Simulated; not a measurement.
All-electron atom: the berkelium ion Bk4+ in [Rn] 5f6 6f1 (not the ground configuration). Method: scalar-relativistic Kohn-Sham, PBE, spin-polarised, spherical densities, finite nucleus; open shells are filled with parallel spins first (spin-orbit coupling, left out, can overturn this in heavy ions); Fermi nuclear charge, rms radius 5.82 fm (estimated from 0.836 A^(1/3) + 0.57 fm); computed with a radial shooting solver on a logarithmic mesh with Libxc functionals.

Normalised radial functions P(r) = r R(r), r in bohr:

| r | 6s up | 6p up |
|---|---|---|
| 0.0006062 | 0.0622 | 0.0014 |
| 0.0009718 | 0.0832 | 0.0029 |
| 0.001571 | 0.1084 | 0.0061 |
| 0.002538 | 0.1336 | 0.0129 |
| 0.004069 | 0.1492 | 0.0263 |
| 0.006576 | 0.1369 | 0.0525 |
| 0.01063 | 0.0695 | 0.0975 |
| 0.01704 | -0.0632 | 0.1564 |
| 0.02753 | -0.2036 | 0.1911 |
| 0.04414 | -0.1640 | 0.1056 |
| 0.07134 | 0.1599 | -0.1442 |
| 0.1153 | 0.2675 | -0.2386 |
| 0.1848 | -0.2870 | 0.1805 |
| 0.2987 | -0.1803 | 0.2638 |
| 0.4827 | 0.6166 | -0.4687 |
| 0.7739 | -0.3096 | -0.0712 |
| 1.251 | -1.0766 | 0.9302 |
| 2.005 | -0.4194 | 0.6494 |
| 3.24 | -0.0323 | 0.1073 |
| 5.237 | -0.0003 | 0.0028 |
| 8.395 | 0.0000 | 0.0000 |

6s up: eigenvalue -106.76 eV, 5 radial nodes at r = 0.0139, 0.0581, 0.150, 0.327, 0.700 bohr, <r> = 1.27 bohr, 90 % of the charge inside 1.79 bohr. 6p up: eigenvalue -72.207 eV, 4 radial nodes at r = 0.0554, 0.157, 0.358, 0.797 bohr, <r> = 1.53 bohr, 90 % of the charge inside 2.17 bohr.

Cost: the run behind this took 0.58 s (wall time) on one thread of Intel Xeon Platinum 8259CL. The host was shared with other jobs, which can slow a run.
